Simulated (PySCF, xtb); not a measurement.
C3H9BO, SMILES CCB(C)O.

The structure is a stationary point at B3LYP-D3(BJ)/def2-SVP. One conformer was computed; it need not be the lowest.

The numbers are results of C-PCM-PBE0/def2-SVP in PySCF, not measurements.

The values are the electrostatic part of the solvation free energy, E(continuum) − E(gas) at the gas-phase geometry, in a cavity of scaled van der Waals radii (PySCF's table); cavitation and dispersion terms are not included. In vacuum the orbital gap is 8.80 eV. The dipole moment in vacuum is 1.44 D.

Computed values in water (ε = 78.36), 1-octanol (ε = 9.86), 2-propanol (ε = 19.26):
```json
[
 {"solvent": "water", "ε": "78.36", "ΔG(elec) (kcal/mol)": "-3.8", "dipole (D)": "1.83", "gap (eV)": "8.82"},
 {"solvent": "1-octanol", "ε": "9.86", "ΔG(elec) (kcal/mol)": "-3.5", "dipole (D)": "1.79", "gap (eV)": "8.82"},
 {"solvent": "2-propanol", "ε": "19.26", "ΔG(elec) (kcal/mol)": "-3.7", "dipole (D)": "1.81", "gap (eV)": "8.82"}
]
```

For comparison, GFN2-xTB/ALPB(water) (xtb, at the GFN2-xTB geometry, all terms of that model) gives -3.8 kcal/mol.
